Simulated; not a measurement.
Reactions of CH5SSb (`[CH3][SbH][SH]`).

Computed with an electronic-structure code on PBE0-D4/def2-TZVP structures; ΔE is electronic, products minus reactants. CCSD(T)/CBS adds triple-zeta CCSD(T) − MP2 to the extrapolated MP2 energy (def2 sets, frozen cores). This one scheme is used for every species. DFT in def2-TZVPP. B3LYP here is the variant with VWN-RPA as its local correlation; programs differ in this. Open shells (•) are unrestricted, without spin–orbit coupling. Elements past krypton have def2 core potentials. For Sb outer-core shells are correlated without core-valence functions, which leaves a few kJ/mol of doubt a bond. One conformer a species, not always the lowest.

```json
{"reaction": "`[CH3][SbH][SH]` + NH₃ → `[NH2][SbH][SH]` + CH₄", "CCSD/CBS(def2) (eV)": "-0.13", "PBE0-D4 (eV)": "-0.14", "B3LYP-D4 (eV)": "-0.20", "r2SCAN-D4 (eV)": "-0.19", "CCSD(T)/CBS(def2) (eV)": "-0.13"}
{"reaction": "`[CH3][SbH][SH]` → `[SH]`• + `[CH3][SbH]`•", "CCSD/CBS(def2) (eV)": "2.74", "PBE0-D4 (eV)": "2.79", "B3LYP-D4 (eV)": "2.69", "r2SCAN-D4 (eV)": "2.72", "CCSD(T)/CBS(def2) (eV)": "2.88"}
{"reaction": "`[CH3][SbH][SH]` + acetone → `[CH3][SbH][C](C)=O` + CH₃SH", "CCSD/CBS(def2) (eV)": "1.12", "PBE0-D4 (eV)": "1.09", "B3LYP-D4 (eV)": "1.05", "r2SCAN-D4 (eV)": "1.05", "CCSD(T)/CBS(def2) (eV)": "1.07"}
{"reaction": "`[CH3][SbH][SH]` → `C[S][SbH2]`", "CCSD/CBS(def2) (eV)": "0.44", "PBE0-D4 (eV)": "0.37", "B3LYP-D4 (eV)": "0.38", "r2SCAN-D4 (eV)": "0.39", "CCSD(T)/CBS(def2) (eV)": "0.44"}
{"reaction": "`[CH3][SbH][SH]` + `NCBF` → `[CH3][SbH][CH2]N` + `FBS`", "CCSD/CBS(def2) (eV)": "0.05", "PBE0-D4 (eV)": "0.02", "B3LYP-D4 (eV)": "0.03", "r2SCAN-D4 (eV)": "-0.03", "CCSD(T)/CBS(def2) (eV)": "0.00"}
{"reaction": "`[CH3][SbH][SH]` + acetaldehyde → `[CH3][SbH][C](C)=O` + H₂S", "CCSD/CBS(def2) (eV)": "0.67", "PBE0-D4 (eV)": "0.65", "B3LYP-D4 (eV)": "0.62", "r2SCAN-D4 (eV)": "0.59", "CCSD(T)/CBS(def2) (eV)": "0.62"}
{"reaction": "`[CH3][SbH][SH]` + H₂ → `[CH3][SbH2]` + H₂S", "CCSD/CBS(def2) (eV)": "0.29", "PBE0-D4 (eV)": "0.32", "B3LYP-D4 (eV)": "0.34", "r2SCAN-D4 (eV)": "0.35", "CCSD(T)/CBS(def2) (eV)": "0.35"}
{"reaction": "`[CH3][SbH][SH]` + CH₃SH → `C[S][SbH][CH3]` + H₂S", "CCSD/CBS(def2) (eV)": "-0.01", "PBE0-D4 (eV)": "0.00", "B3LYP-D4 (eV)": "-0.01", "r2SCAN-D4 (eV)": "0.00", "CCSD(T)/CBS(def2) (eV)": "-0.02"}
{"reaction": "`[CH3][SbH][SH]` + H–F → `[F][SbH][SH]` + CH₄", "CCSD/CBS(def2) (eV)": "-0.69", "PBE0-D4 (eV)": "-0.71", "B3LYP-D4 (eV)": "-0.85", "r2SCAN-D4 (eV)": "-0.86", "CCSD(T)/CBS(def2) (eV)": "-0.67"}
{"reaction": "`[CH3][SbH][SH]` + `N[SiH](N)N[SiH3]` → `[CH3][Sb]([SiH3])[SH]` + `N[SiH](N)N`", "CCSD/CBS(def2) (eV)": "0.21", "PBE0-D4 (eV)": "0.12", "B3LYP-D4 (eV)": "0.21", "r2SCAN-D4 (eV)": "0.19", "CCSD(T)/CBS(def2) (eV)": "0.18"}
```

Largest T1 diagnostic: 0.015, for `[CH3][SbH][C](C)=O`.

Wall-clock times of runs on species here (2 to 14 atoms): PBE0-D4/def2-TZVPP single point (23 runs), 0.05 to 6 s each; B3LYP-D4/def2-TZVPP single point (23 runs), 0.1 to 8 s each; r2SCAN-D4/def2-TZVPP single point (23 runs), 0.2 to 7.5 s each; PBE0-D4/def2-TZVP relaxation (23 runs), 0.15 to 79 s each; PBE0-D4/def2-TZVP vibrational analysis (18 runs), 0.15 s to 2.3 min each; CCSD(T)/def2-TZVPP single point (23 runs), 0.1 s to 17 min each. They ran on 2 to 4 threads of various AMD EPYC, Arm Neoverse and Intel Xeon processors (where recorded). Some hosts were shared with other jobs. The program was a development build.
